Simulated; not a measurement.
## What each rung costs, and what it gives

Saddle point of C2H10SSi, singlet (C₂H₈Si (C[SiH2]C) + H₂S → CH₆SSi ([CH3][SiH2][SH]) + CH₄; bonds formed: Si1–S7, C2–H6; bonds broken: Si1–C2, H6–S7), PBE0-D4/def2-TZVP structure:

| atom | x (Å) | y (Å) | z (Å) |
| --- | --- | --- | --- |
| Si1 | -0.6265 | -0.1221 | -0.4478 |
| C2 | 0.8485 | -1.3667 | 0.5311 |
| H3 | -0.4795 | -1.1639 | -1.5276 |
| H4 | -2.0251 | -0.3392 | -0.0156 |
| C5 | -0.0067 | 1.4340 | -1.2598 |
| H6 | 0.3478 | -0.2950 | 1.0533 |
| S7 | -0.4057 | 1.1787 | 1.7888 |
| H8 | 1.4005 | -1.3914 | 1.4783 |
| H9 | 1.5707 | -1.3053 | -0.2813 |
| H10 | 0.2455 | -2.2718 | 0.4659 |
| H11 | 0.0020 | 1.3199 | -2.3462 |
| H12 | 1.0139 | 1.6436 | -0.9274 |
| H13 | -0.6224 | 2.2865 | -0.9702 |
| H14 | -1.2629 | 0.3928 | 2.4585 |

Barriers are electronic and count from the start structure reached by relaxing down the imaginary mode.

Basis: as named in each row; cores frozen in the correlated methods. B3LYP uses VWN-RPA correlation. Extrapolation: Hartree–Fock as exp(−7.88 √X), correlation as X^−2.97.

Times are rough, for one single point on 8 threads of a shared host (Arm Neoverse V2).

The estimate by CCSD(T) at an estimated basis limit (MP2 extrapolated from triple and quadruple zeta, plus CCSD(T) − MP2 in triple zeta) is 2.386 eV.

```tsv
method	basis	time (s)	barrier (eV)	method less estimate
HF	STO-3G	under 1	5.855	3.469
PBE-D4	STO-3G	under 1	3.677	1.291
SPW92	def2-SVP	under 1	1.737	-0.649
B3LYP-D4	6-31G	under 1	2.498	0.112
PBE-D4	def2-SVP	under 1	2.038	-0.348
PBE0-D4	def2-SVP	under 1	2.238	-0.148
SPW92	def2-TZVPP	under 1	1.689	-0.698
PBE-D4	def2-TZVPP	1	1.972	-0.415
BLYP-D4	def2-TZVPP	1	2.215	-0.171
B3LYP-D4	def2-TZVPP	2	2.358	-0.028
BHLYP-D4	def2-TZVPP	2	2.584	0.197
PBE0-D4	def2-TZVPP	2	2.159	-0.228
CAM-B3LYP-D4	def2-TZVPP	2	2.486	0.100
wB97M-V	def2-SVP	2	2.440	0.054
CCSD(T)	def2-SVP	2	2.766	0.380
r2SCAN-D4	def2-TZVPP	2	2.120	-0.267
r2SCAN0-D4	def2-TZVPP	3	2.246	-0.141
RPA on PBE	def2-TZVPP	3	2.495	0.109
B2PLYP	def2-TZVPP	3	2.448	0.062
PBE-QIDH	def2-TZVPP	3	2.313	-0.074
wB97X-V	def2-TZVPP	4	2.446	0.060
wB97M-V	def2-TZVPP	5	2.369	-0.017
B97M-V	def2-TZVPP	6	2.332	-0.054
MP2	def2-QZVPP	15	2.293	-0.093
CCSD(T)	def2-TZVPP	91	2.465	0.079
```

All methods are single points on the PBE0-D4 structures.

The T1 diagnostic stays at or below 0.011.

Labels in which every atom is bracketed show which atoms are joined, not bond orders.
